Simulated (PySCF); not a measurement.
Electron correlation in Si (silicon, neutral)

[Ne] 3s2 3p1 3d1, one real determinant (an excited configuration). Calculation: PySCF 2.14, in aug-cc-pVQZ-DK; the spin-free X2C one-electron Hamiltonian (Gaussian nucleus). Frozen: [Ne]; 4 electrons correlated.

```tsv
level	correlation energy (mhartree)
CCSD	-88.87
(T)	-19.61
CCSD(T)	-108.48
```

Diagnostics: T1 = 0.090, D1 = 0.2517, largest double amplitude 0.539.

Problem. Is a single reference adequate?

Solution. Not fully. The real determinant used has ⟨L²⟩ near 8 against 12 for a pure F term, so it mixes terms. The outer electron is Rydberg-like, and this basis confines it to a smaller radius and binds it less than a complete one would. T1 exceeds 0.03, a sign that the reference determinant is poor. A double-excitation amplitude exceeds 0.15, a sign of near-degeneracy.

The reference is one real determinant that mixes LS terms of this configuration.

Timing: the PySCF run behind this needed 15 s on one thread of Arm Neoverse V1. The host was shared with other jobs, which can slow a run. Work shared with other runs, such as the integrals, isn't counted.
